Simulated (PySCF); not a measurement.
Job file and geometry (Å, from PBE0-D3(BJ)/def2-SVP) of an NMR shielding run on `C#[C][Ge@@H]1[CH2]CC[C@@H](C)[CH2]1`, C₈H₁₄Ge, PySCF, GIAO PBE0/pcSseg-1 NMR shielding, non-relativistic, gas phase; density fitting, a coarse starting grid and PySCF grid level 2 are the driver's defaults:

```
$ OMP_NUM_THREADS=1 python probes_run.py task.json out

{"job": {"kind": "nmr", "xc": "PBE0", "basis": "pcSseg-1"}, "charge": 0, "multiplicity": 1}
C      4.194590    -1.254179     0.223014
C      3.062596    -0.928206    -0.083072
Ge     1.277535    -0.410247    -0.516367
C      1.001587     1.493329    -0.156918
C     -0.489600     1.796285     0.006962
C     -1.201930     0.932328     1.050624
C     -1.335757    -0.567109     0.732337
C     -2.138252    -0.817217    -0.541404
C      0.019262    -1.289232     0.701504
H      5.196314    -1.544201     0.486181
H      1.040140    -0.760781    -1.998845
H      1.454251     2.109618    -0.948468
H      1.544427     1.720984     0.775979
H     -1.000870     1.694733    -0.966304
H     -0.615895     2.855421     0.290163
H     -2.215539     1.338630     1.206331
H     -0.680763     1.041953     2.019043
H     -1.916518    -1.003140     1.565748
H     -2.321792    -1.893266    -0.684397
H     -3.115613    -0.310897    -0.503054
H     -1.615684    -0.457608    -1.442491
H     -0.102074    -2.352031     0.439917
H      0.492813    -1.257987     1.696816
```

Task: What does the program print?

Result: 
```
coarse grid: 83464 points
cycle   1  E = -2389.2075580623  dE =  1.677e-01  |g| = 9.983e-01  |ddm| = 4.452e+00
cycle   2  E = -2389.1670322486  dE =  4.053e-02  |g| = 1.061e+00  |ddm| = 1.393e+00
cycle   3  E = -2389.3209582599  dE = -1.539e-01  |g| = 1.081e-01  |ddm| = 8.240e-01
cycle   4  E = -2389.3221188993  dE = -1.161e-03  |g| = 7.442e-02  |ddm| = 1.301e-01
cycle   5  E = -2389.3233913627  dE = -1.272e-03  |g| = 2.112e-02  |ddm| = 6.323e-02
cycle   6  E = -2389.3235027962  dE = -1.114e-04  |g| = 4.444e-03  |ddm| = 1.864e-02
cycle   7  E = -2389.3235073958  dE = -4.600e-06  |g| = 9.807e-04  |ddm| = 4.508e-03
final grid: 177912 points
cycle   8  E = -2389.3235044384  dE = -7.568e-08  |g| = 1.115e-03  |ddm| = 3.421e-03
cycle   9  E = -2389.3235042773  dE =  1.612e-07  |g| = 1.395e-03  |ddm| = 2.300e-03
cycle  10  E = -2389.3235047083  dE = -4.311e-07  |g| = 1.424e-04  |ddm| = 1.312e-03
cycle  11  E = -2389.3235047131  dE = -4.768e-09  |g| = 4.275e-05  |ddm| = 1.424e-04
cycle  12  E = -2389.3235047135  dE = -4.493e-10  |g| = 1.130e-05  |ddm| = 3.687e-05
converged SCF energy = -2389.3235047135

GIAO shielding tensors (ppm)
atom      isotropic    diamagn.    paramagn.     s11        s22        s33       span
  0 C       82.641     261.113    -178.472     -3.432     -1.255    252.610    256.042
  1 C       95.079     265.600    -170.521     -5.182     -3.908    294.328    299.510
  2 Ge    1473.941    2754.158   -1280.217   1419.081   1473.907   1528.835    109.755
  3 C      169.339     249.633     -80.294    159.554    165.323    183.139     23.585
  4 C      164.508     245.773     -81.265    155.486    164.801    173.238     17.752
  5 C      148.080     246.439     -98.358    141.099    147.077    156.065     14.966
  6 C      154.152     244.308     -90.155    152.016    153.616    156.825      4.809
  7 C      163.320     247.344     -84.024    144.052    161.820    184.087     40.035
  8 C      162.652     249.629     -86.977    148.247    154.325    185.385     37.138
  9 H       29.212      32.233      -3.021     23.824     23.850     39.963     16.138
 10 H       26.720      27.556      -0.836     19.654     23.065     37.439     17.785
 11 H       30.067      28.997       1.070     24.587     27.984     37.630     13.043
 12 H       30.427      30.069       0.358     25.668     29.193     36.420     10.752
 13 H       29.691      30.387      -0.697     26.318     28.325     34.429      8.111
 14 H       29.618      28.610       1.008     23.236     27.776     37.842     14.606
 15 H       29.871      30.257      -0.386     24.823     28.047     36.742     11.919
 16 H       29.852      30.903      -1.051     26.538     27.835     35.184      8.646
 17 H       29.146      30.582      -1.436     25.262     26.056     36.121     10.859
 18 H       30.241      29.027       1.213     25.861     27.834     37.026     11.164
 19 H       30.483      29.039       1.444     25.883     27.483     38.082     12.199
 20 H       30.054      30.237      -0.183     25.950     31.040     33.174      7.224
 21 H       30.166      30.551      -0.385     25.123     28.676     36.700     11.576
 22 H       30.136      30.935      -0.798     25.288     29.025     36.096     10.808
```

Task: Turn these shieldings into chemical shifts. Shifts are taken against calculated references (same method and geometry level): ¹³C (184.41 ppm), ¹H (31.27 ppm) vs TMS; ⁷³Ge (1330.28 ppm) against GeMe4.

Result: Averaging equivalent atoms: C 0: 101.8; C 1: 89.3; C 5: 36.3; C 6: 30.3; C 8: 21.8; C 7: 21.1; C 4: 19.9; C 3: 15.1; Ge 2: -144; H 10: 4.55; H 17: 2.12; H 9: 2.05; H 14: 1.65; H 13: 1.58; H 16: 1.41; H 15: 1.40; H 11: 1.20; H 22: 1.13; H 21: 1.10; H 18/19/20: 1.01; H 12: 0.84 ppm. 

Relativistic effects, spin–orbit coupling among them, are left out; they matter for Ge and for the light atoms bonded to it.

Size and cost of the density-fitted run: 247 basis functions, 100 s wall time on 1 thread of an Intel Xeon Platinum 8375C, shared host; peak memory 1.4 GiB.
